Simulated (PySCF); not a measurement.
Z-matrix (Å, degrees):
```
C
C 1 1.3817
C 1 1.3824 2 125.34
N 3 1.3711 1 129.75 2 179.97
H 4 1.0187 3 114.49 1 -116.17
H 4 1.0187 5 109.35 3 129.96
H 2 1.0913 1 121.02 3 179.94
H 2 1.0928 7 118.12 1 179.99
H 1 1.1021 2 118.44 7 0.02
```
Charge 0, spin multiplicity 3.

Problem. What is the computed total energy, dipole moment and highest occupied spin orbital (PBE0-D4/def2-TZVP // PBE0-D4/def2-SVP (PySCF 2.14.0))?

Solution. 
```yaml
total_energy: -171.8059 Ha
dipole_moment: 1.67 D
highest_occupied_spin_orbital: -5.53 eV
```
